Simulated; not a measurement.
Q: All-electron calculation, scalar-relativistic Kohn-Sham, LDA (Slater exchange, VWN5 correlation), spin-polarised, spherical densities, finite nucleus; open shells are filled with parallel spins first (spin-orbit coupling, left out, can overturn this in heavy ions); Fermi nuclear charge, rms radius of each element as measured or else 0.836 A^(1/3) + 0.57 fm. Program: a radial shooting solver on a logarithmic mesh with Libxc functionals. Response by self-consistent Sternheimer equations with the Hartree and adiabatic LDA kernel, the relativistic mass of each level held fixed and spin-orbit coupling left out. For heavy and open-shell atoms this level of theory can miss by tens of per cent. Rank P, Db+, W, Ni, Ti, Ag (NIST ground configurations) by static dipole polarisability, largest first.

A: Ti 95.62, W 66.51, Ag 44.73, Ni 43.90, Db+ 39.36, P 27.93 bohr^3.

Run times: 6 timed runs behind this needed 0.49 to 2.6 s of wall time each (median 1.1 s), on one thread (processor not recorded).
